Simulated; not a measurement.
Reactions of `B[SiH2]N=C`.

Gas-phase electronic energies from the program, PBE0-D4/def2-TZVP geometries. CCSD(T)/CBS is the MP2 limit (def2-TZVPP, def2-QZVPP) plus CCSD(T) − MP2 in def2-TZVPP, frozen cores. This one scheme is used for every species. Functionals use def2-TZVPP. For Br, Ge outer-core shells are correlated without core-valence functions, which leaves a few kJ/mol of doubt a bond. Scalar relativity is left out up to krypton. One conformer a species, not always the lowest. Close contacts that the SMILES don't draw, and that count in the energies: Br···B 2.40 Å in `B[SiH](Br)N=C`.

| reaction | r2SCAN-D4 (kJ/mol) | PBE-D4 (kJ/mol) | ωB97M-V (kJ/mol) | CCSD(T)/CBS(def2) (kJ/mol) |
| --- | --- | --- | --- | --- |
| `B[SiH2]N=C` + `O=CCBr` → `B[SiH](Br)N=C` + `CC=O` | -191 | -193 | -181 | -176 |
| `B[SiH2]N=C` + HBr → `B[SiH2]Br` + `C=N` | -59 | -59 | -60 | -62 |
| `B[SiH2]N=C` + `FB[O][GeH3]` → `B[SiH2]OBF` + `C=[N][GeH3]` | -21 | -19 | -21 | -24 |
| `B[SiH2]N=C` + `CB[SiH3]` → `B[SiH2]B(C)[SiH3]` + `C=N` | 28 | 16 | 39 | 34 |
| `B[SiH2]N=C` + `[SiH3]N[SiH2]Br` → `B[SiH2]N[SiH3]` + `C=N[SiH2]Br` | 13 | 14 | 13 | 12 |
| `B[SiH2]N=C` + `CNBO` → `C=N[SiH2]NC` + `BBO` | 69 | 72 | 63 | 64 |

Largest T1 diagnostic: 0.015, for `B[SiH2]B(C)[SiH3]`.

Wall times of runs on species here (2 to 15 atoms): PBE-D4/def2-TZVPP single point (18 runs), 0.55 to 3.5 s each; PBE0-D4/def2-TZVP vibrational analysis (16 runs), 3.5 s to 2.3 min each. They ran on 2 to 4 threads of various AMD EPYC, Arm Neoverse and Intel Xeon processors (where recorded). Some hosts were shared with other jobs. The program was a development build.
